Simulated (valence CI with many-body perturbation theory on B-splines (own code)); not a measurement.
# Cf L: input, log and results

Computed by valence CI with perturbative core correlation (CI+MBPT): three valence electrons over a frozen Dirac-Fock core [Kr] 4d10, radial functions for each j: 8 s, 8 p, 9 d, 9 f, 6 g, 3 h, 2 i, with the one-electron correlation potential Σ1 (screened to all orders), the two-electron term Σ2, the three-electron term Σ3, Breit, model QED; selected single and double excitations, second order for the rest, scaled by the run's own slope (own B-spline code, finite nucleus).

Command, and the settings that its task file holds:

```sh
python run_cv.py task.json out
```

```
atom Cf  Z=98  mass_number=251  rms_radius_fm=5.8435
core [Kr] 4d10
valence 4f3
avg = 1
basis = L
breit = 1
cap = 40000
capref = 1200
cscale = 1
de = 0.0
dress = 0
eps = 2e-08
extrap = 1
h = 0.27
hh = 1
l2 = 3
lcore = 6
maxit = 60
n2 = 5
natural = 1
nlev = 60
nno = [5, 5, 6, 7, 5, 3, 2]
nroot = 26
nsp = [3, 3, 3, 2, 1, 0, 0]
pt2 = 1
qed = 1
rpa = 1
s1 = 1
s2 = 1
s3 = 1
screen = 1
tol = 2e-05
whole = 1
```

Question: Roughly how long does this run take on one core of Intel(R) Xeon(R) Processor @ 2.30GHz, and how much memory?

Answer: 82 s on 1 thread of Intel(R) Xeon(R) Processor @ 2.30GHz, with other jobs on the host, peak memory 0.65 GiB.

Log. The first blocks belong to the next ion, which gives the ionisation energy. Fields: 2J, parity (1 odd), roots, reference size, generating configurations, candidates as configurations/state functions, variational space P, stored matrix elements, Davidson steps; e2 is the range of second-order energies in hartree. The first line gives the box (bohr), its intervals, the orbitals and the steps of their self-consistent field. Window is the range of levels sought, series limit the energy at which the first omitted orbital would enter, core excitation an estimate of the first excitation out of the core, left out the lowest levels not solved, and shifts from estimates the range by which levels moved from their first estimate, all in cm⁻¹.

```
rmax 3.0 intervals 56 orbitals 82 references ['4f3', '4f2 5s', '4f2 5p', '4f2 5d', '4f 5s2'] scf 3 t 1.8
2J=8 par=0 roots 2 ref 30 generators 2 cand 1186/1186 P 734/734 nnz 0 it 0
2J=8 par=0 roots 2 ref 30 generators 3 cand 482/482 P 970/970 nnz 0 it 0
   second order: generators 6 cand 246/246 e2 -0.00000 -0.00000
2J=4 par=0 roots 2 ref 45 generators 3 cand 1145/1145 P 789/789 nnz 0 it 0
2J=4 par=0 roots 2 ref 45 generators 3 cand 401/401 P 1011/1011 nnz 0 it 0
   second order: generators 4 cand 179/179 e2 -0.00000 -0.00000
2J=0 par=0 roots 2 ref 17 generators 2 cand 331/331 P 339/339 nnz 0 it 0
2J=0 par=0 roots 2 ref 17 generators 2 cand 9/9 P 346/346 nnz 0 it 0
   second order: generators 2 cand 2/2 e2 -0.00000 -0.00000
reference levels 686, estimated 41, window 699887 1/cm; series limit 12641748, core excitation 2715838
2J=9 par=1 roots 7 ref 55 generators 4 cand 2800/9677 P 1827/7130 nnz 1.4e+07 it 6
2J=9 par=1 roots 7 ref 55 generators 4 cand 1491/5097 P 2519/9613 nnz 2.4e+07 it 5
   second order: generators 4 cand 799/2614 e2 -0.00001 -0.00000
2J=3 par=1 roots 6 ref 49 generators 4 cand 2393/6211 P 1873/5267 nnz 7.4e+06 it 4
2J=3 par=1 roots 6 ref 49 generators 4 cand 1355/3493 P 2444/6826 nnz 1.2e+07 it 4
   second order: generators 4 cand 784/1934 e2 -0.00001 -0.00000
2J=5 par=1 roots 7 ref 62 generators 4 cand 2774/8923 P 1914/6967 nnz 1.3e+07 it 5
2J=5 par=1 roots 7 ref 62 generators 4 cand 1460/4516 P 2549/9091 nnz 2.1e+07 it 4
   second order: generators 5 cand 2453/8060 e2 -0.00001 -0.00001
2J=11 par=1 roots 5 ref 42 generators 3 cand 2543/8167 P 1579/5993 nnz 1e+07 it 5
2J=11 par=1 roots 5 ref 42 generators 3 cand 1521/4716 P 2210/8184 nnz 1.8e+07 it 5
   second order: generators 3 cand 890/2525 e2 -0.00001 -0.00000
2J=13 par=1 roots 3 ref 26 generators 2 cand 2047/6009 P 1338/4513 nnz 5.7e+06 it 3
2J=13 par=1 roots 3 ref 26 generators 2 cand 1400/4020 P 1910/6354 nnz 1.1e+07 it 4
   second order: generators 2 cand 828/2179 e2 -0.00001 -0.00000
2J=7 par=1 roots 7 ref 64 generators 3 cand 2868/10064 P 1820/7317 nnz 1.4e+07 it 5
2J=7 par=1 roots 7 ref 64 generators 3 cand 1569/5310 P 2533/9850 nnz 2.5e+07 it 5
   second order: generators 4 cand 2500/9189 e2 -0.00001 -0.00001
2J=15 par=1 roots 3 ref 16 generators 3 cand 1425/3720 P 1233/3756 nnz 4.1e+06 it 3
2J=15 par=1 roots 3 ref 16 generators 3 cand 1008/2480 P 1644/4958 nnz 7e+06 it 4
   second order: generators 3 cand 597/1278 e2 -0.00000 -0.00000
2J=1 par=1 roots 2 ref 26 generators 2 cand 1806/2941 P 1477/2587 nnz 1.8e+06 it 4
2J=1 par=1 roots 2 ref 26 generators 2 cand 1347/2155 P 1969/3454 nnz 3.2e+06 it 4
   second order: generators 2 cand 855/1288 e2 -0.00000 -0.00000
2J=17 par=1 roots 1 ref 6 generators 1 cand 1125/2626 P 800/2220 nnz 0 it 4
2J=17 par=1 roots 1 ref 6 generators 1 cand 887/1938 P 1059/2877 nnz 2.5e+06 it 4
   second order: generators 1 cand 628/1281 e2 -0.00001 -0.00001
left out: unestimated 4113619, estimated none, shifts from estimates -6 to 10
operators 4.2
```

The Davidson iterations converged.

The last digits are not significant, and no measured levels were compared; by estimate large intervals hold to a few tenths of a per cent, small ones and those within an open d or f shell to about a per cent. Core correlation moves these levels by up to 7500 cm⁻¹, and in measured spectra 5 to 20 % of such shifts remained as error; rates that hang on mixing are uncertain with them. Only levels of the ground parity were solved; by the run's estimate the other parity begins above the list, which can be wrong where configurations are misplaced.

| Quantity | Value |
| --- | --- |
| Valence energy | -298.1529 hartree |
| Ionisation energy | 2621.6 eV (NIST: 2580 ± 120 eV (theoretical)) |
| Reference configurations for the orbitals | 4f3, 4f2 5s, 4f2 5p, 4f2 5d, 4f 5s2 |
| Radial orbitals | 82 |
| Box radius | 2.987 bohr |
| Largest variational space | 9850 |
| Lowest levels | (4f5/2^3) J=9/2 0.0, (4f5/2^3) J=3/2 64557, (4f5/2^3) J=5/2 105930, (4f5/2^2 4f7/2) J=11/2 [a] 154120, (4f5/2^2 4f7/2) J=9/2 [a] 188250, (4f5/2^2 4f7/2) J=13/2 210110, (4f5/2^2 4f7/2) J=5/2 [a] 212430, (4f5/2^2 4f7/2) J=3/2 [a] 214780, (4f5/2^2 4f7/2) J=7/2 [a] 215850, (4f5/2^2 4f7/2) J=15/2 240900, (4f5/2^2 4f7/2) J=7/2 [b] 244640, (4f5/2^2 4f7/2) J=1/2 264560, (4f5/2^2 4f7/2) J=5/2 [b] 265070, (4f5/2^2 4f7/2) J=3/2 [b] 265700 cm⁻¹ |

Levels are named by their leading jj configuration (3d3/2^4 stands for four electrons in 3d with j = 3/2), which in mixed levels can hold well under half, so a name can repeat and another be missing. Letters in brackets count levels of one name in rising energy.
